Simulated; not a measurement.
Reaction (cleavage of the Sn–Si bond): `F[Si](F)(F)[SnH3]` + `N=C=O` → `O=C=[N][SnH3]` + `F[SiH](F)F`

Calculated with an electronic-structure code (gas phase, PBE0-D4/def2-TZVP geometries, no zero-point term in ΔE). CBS: MP2 limit from def2 TZ/QZ plus the TZ coupled-cluster correction, frozen cores. This one scheme is used for every species. Functionals use def2-TZVPP. B3LYP here is the variant with VWN-RPA as its local correlation; programs differ in this. def2 core potentials past Kr. For Sn outer-core shells are correlated without core-valence functions, which leaves a few kJ/mol of doubt a bond. Each species was taken in one conformer, which may not be the lowest.

CCSD(T)/CBS gives -38.8 kJ/mol.

Question: Another level gave -29.4 kJ/mol. Which?
A. B3LYP-D4/def2-TZVPP
B. revPBE/def2-TZVPP
C. BHLYP-D4/def2-TZVPP
D. BLYP-D4/def2-TZVPP

Answer: A. B3LYP-D4 -29.4, revPBE -16.2, BHLYP-D4 -39.7, BLYP-D4 -23.5 kJ/mol.

Largest T1 diagnostic among the species: 0.018.

From r2SCAN to r2SCAN0 (25 % exact exchange), in def2-TZVPP and without D4, ΔE moves by −4.1 kJ/mol. In def2-TZVPP, CCSD(T) changes the Hartree–Fock value by +22.2 kJ/mol (the triples alone add +2.1 kJ/mol) and MP2 changes it by +16.3 kJ/mol.

CCSD(T)/CBS has its own doubt, a few kJ/mol and more with outer-core shells, so smaller differences from it don't rank the levels.

Wall-clock times of runs on species here (4 to 8 atoms): BLYP-D4/def2-TZVPP single point (4 runs), 0.95 to 2 s each; BHLYP-D4/def2-TZVPP single point (4 runs), 1.2 to 2.9 s each; PBE0-D4/def2-TZVP relaxation (4 runs), 9.5 to 26 s each; PBE0-D4/def2-TZVP vibrational analysis (4 runs), 16 s to 1.9 min each. They ran on 2 to 4 threads of Arm Neoverse V2 (where recorded). Some hosts were shared, and the program was a development build.
